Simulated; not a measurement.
Reaction (ligand exchange at a B–O bond): `FC(F)(F)OBCl` + CH₃SH → `CSBCl` + `OC(F)(F)F`

Computed with an electronic-structure code on PBE0-D4/def2-TZVP structures; ΔE is electronic, products minus reactants. CBS: MP2 limit from def2 TZ/QZ plus the TZ coupled-cluster correction, frozen cores. This one scheme is used for every species. DFT in def2-TZVPP. One conformer a species, not always the lowest.

(1) Is it downhill or uphill in electronic energy at CCSD(T)/CBS, and by how much? (An estimate is asked.)

(2) What do these levels give: PBE-D4, PBE0-D4, ωB97X-V, ωB97M-V, B2PLYP, PBE, r2SCAN, PBE0, HF/def2-TZVPP, MP2/def2-TZVPP, SCS-MP2/def2-TZVPP, HF/def2-QZVPP? (Best estimate.)

Largest T1 diagnostic among the species: 0.013.

Answers

(1) The calculation gave: Uphill: ΔE = +26.9 kJ/mol.

(2) The calculation gave: PBE-D4 14.9, PBE0-D4 19.3, ωB97X-V 30.5, ωB97M-V 30.3, B2PLYP 29.5, PBE 15.9, r2SCAN 22.8, PBE0 20.2, HF/def2-TZVPP 48.1, MP2/def2-TZVPP 23.6, SCS-MP2/def2-TZVPP 29.8, HF/def2-QZVPP 49.7 kJ/mol.

In def2-TZVPP, CCSD(T) changes the Hartree–Fock value by −18.6 kJ/mol (the triples alone add −4.1 kJ/mol) and MP2 changes it by −24.4 kJ/mol. From PBE to PBE0 (25 % exact exchange), in def2-TZVPP and without D4, ΔE moves by +4.2 kJ/mol.

Wall times of runs on species here (6 to 8 atoms): PBE-D4/def2-TZVPP single point (4 runs), 0.4 to 3.2 s each; PBE0-D4/def2-TZVP vibrational analysis (3 runs), 7.5 s to 2 min each. They ran on 2 to 4 threads of AMD EPYC 7R13 or Intel Xeon 6975P-C (where recorded). Some hosts were shared with other jobs. The program was a development build.
